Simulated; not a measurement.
Species: Cf LXIII. Configuration: [Kr] (the NIST ground configuration).

Method: Dirac Kohn-Sham, PBE, spin-unpolarised, spherical densities, point nucleus; computed with a radial shooting solver on a logarithmic mesh with Libxc functionals.

Energy parts (eV):
total: -813603.48
kinetic: 1062433.88
electron-nucleus: -2003452.33
Hartree: 137950.11
exchange-correlation: -10535.14

Orbitals (lengths in bohr, moments of r in powers of bohr; r(90%) holds 90 % of the orbital's charge):
\begin{tabular}{lrrrrr}
orbital & occ. & eigenvalue (eV) & r(90%) & <r^2> & small-component weight \\ \hline
1s1/2 & 2 & -139199.2 & 0.0231 & 0.0002170 & 1.49e-01 \\
2s1/2 & 2 & -29650.59 & 0.0812 & 0.003157 & 3.55e-02 \\
2p1/2 & 2 & -28769.03 & 0.0699 & 0.002146 & 3.56e-02 \\
2p3/2 & 4 & -23485.69 & 0.0846 & 0.003297 & 2.93e-02 \\
3s1/2 & 2 & -10247.43 & 0.194 & 0.01997 & 1.26e-02 \\
3p1/2 & 2 & -9863.166 & 0.186 & 0.01779 & 1.26e-02 \\
3p3/2 & 4 & -8582.051 & 0.212 & 0.02335 & 1.08e-02 \\
3d3/2 & 4 & -8017.490 & 0.188 & 0.01725 & 1.06e-02 \\
3d5/2 & 6 & -7764.426 & 0.195 & 0.01868 & 1.02e-02 \\
4s1/2 & 2 & -4904.308 & 0.374 & 0.07844 & 5.70e-03 \\
4p1/2 & 2 & -4733.038 & 0.371 & 0.07596 & 5.61e-03 \\
4p3/2 & 4 & -4295.566 & 0.407 & 0.09232 & 5.02e-03 \\
\end{tabular}

The highest occupied level is 4p3/2 at -4295.6 eV. For comparison, the ionisation energy in NIST's Atomic Spectra Database is 4329 eV (theoretical). In exact Kohn-Sham theory the highest level is minus the ionisation energy, but local and semilocal functionals leave it too shallow, through self-interaction and a potential that decays too fast; potentials with the right tail come closer. The density falls to 0.001 e/bohr^3 at r = 0.74 bohr. Summed over all electrons, <r^2> = 1.052 bohr^2, which gives a Langevin (diamagnetic) susceptibility term of -0.833 x 10^-6 cm^3/mol.

Cost: the run behind this took 0.08 s of wall time on one thread (processor not recorded).
